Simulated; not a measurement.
All-electron atom: the neon ion Ne2+ in 1s1.5 2s2 2p4 3p0.5 (fractional occupations, a model configuration).

Calculated with a radial shooting solver on a logarithmic mesh with Libxc functionals: non-relativistic Kohn-Sham, LDA (Slater exchange, Perdew-Wang correlation), spin-unpolarised, spherical densities, point nucleus.

Energy parts (eV):
total: -2979.901
kinetic: 2969.235
electron-nucleus: -6924.881
Hartree: 1224.629
exchange-correlation: -248.884

Orbitals (lengths in bohr, moments of r in powers of bohr; r(max) is where P^2 peaks; r(90%) holds 90 % of the orbital's charge):
orbital,occ.,eigenvalue (eV),<r^4>,r(90%),<1/r>,r(max)
1s,1.5,-925.6899,0.002800,0.279,9.684,0.1023
2s,2,-87.7017,1.069,1.26,1.831,0.6394
2p,4,-65.7999,1.122,1.26,1.757,0.5429
3s,0,-19.3732,96.73,3.90,0.5218,2.310
3p,0.5,-15.0808,155.2,4.40,0.4603,2.561
3d,0,-9.5824,360.4,5.45,0.3376,3.041

The highest occupied level is 3p at -15.081 eV. The configuration is held as typed, so some empty levels lie below it. The electron density at the nucleus is 489.9 e/bohr^3.

Cost: the run behind this took 0.05 s (wall time) on one thread (processor not recorded).
